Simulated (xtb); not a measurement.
C3H9Al, charge -1, doublet, geometry from GFN2-xTB (such geometries of metal compounds can be far from the true shape) (a state made from the parent by changing its charge; the spin is typed, not shown lowest); xtb with GFN2-xTB.

This input is right and runs as meant.

Input for xtb:
```
$ xtb mol.xyz --gfn 2 --chrg -1 --uhf 1 --json

# file mol.xyz
13

Al    -0.31345568     0.26070650     0.46689355
C     -1.20837662    -1.44885398    -0.32477592
H     -0.65953292    -1.91921404    -1.15429636
H     -2.21794573    -1.24969512    -0.71502619
H     -1.33776513    -2.24023004     0.42899583
C     -0.03834955     1.50164128    -1.18677467
H      0.51711093     1.04796697    -2.02116991
H      0.51066905     2.42102643    -0.93280851
H     -0.99227817     1.84111055    -1.61801717
C      1.61529581    -0.35933302     0.96256457
H      2.24295330     0.47155375     1.31874227
H      2.18010805    -0.82353158     0.14032435
H      1.62018668    -1.09889706     1.77755562
```

It converges to -12.15245 Eh.

Edit:
```diff
-$ xtb mol.xyz --gfn 2 --chrg -1 --uhf 1 --json
+$ xtb mol.xyz --gfn 2 --chrg -1 --uhf 1 --alpb hexaen --json
```

Question: What does the program do after this edit?

Answer: The solvent name is misspelt. The program stops before any SCF cycle: `-1- solv_model_loadInternalParam: solvent: 'hexaen' is not parametrized`.

Edit:
```diff
-$ xtb mol.xyz --gfn 2 --chrg -1 --uhf 1 --json
+$ xtb mol.xyz --gfn 2 --chrg -1 --uhf 1 --iterations 3 --json
```

Question: What happens when this is run?

Answer: --iterations 3 is too few SCF cycles. The run doesn't converge: `-1- scf: Self consistent charge iterator did not converge`.

Edit:
```diff
-$ xtb mol.xyz --gfn 2 --chrg -1 --uhf 1 --json
+$ xtb mol.xyz --gfn 3 --chrg -1 --uhf 1 --json
```

Question: Predict the outcome of the edited job.

Answer: --gfn 3 names no method. The program accepts it and gives the same energy as the correct input, -12.15245 Eh, so here the slip does no harm.

Edit:
```diff
-$ xtb mol.xyz --gfn 2 --chrg -1 --uhf 1 --json
+$ xtb mol.xyz --gfn 2 --chrg -1 --uhf 2 --json
```

Question: Predict the outcome of the edited job.

Answer: --uhf was given the multiplicity, not the number of unpaired electrons. The program accepts it and gives the same energy as the correct input, -12.15245 Eh, so here the slip does no harm.
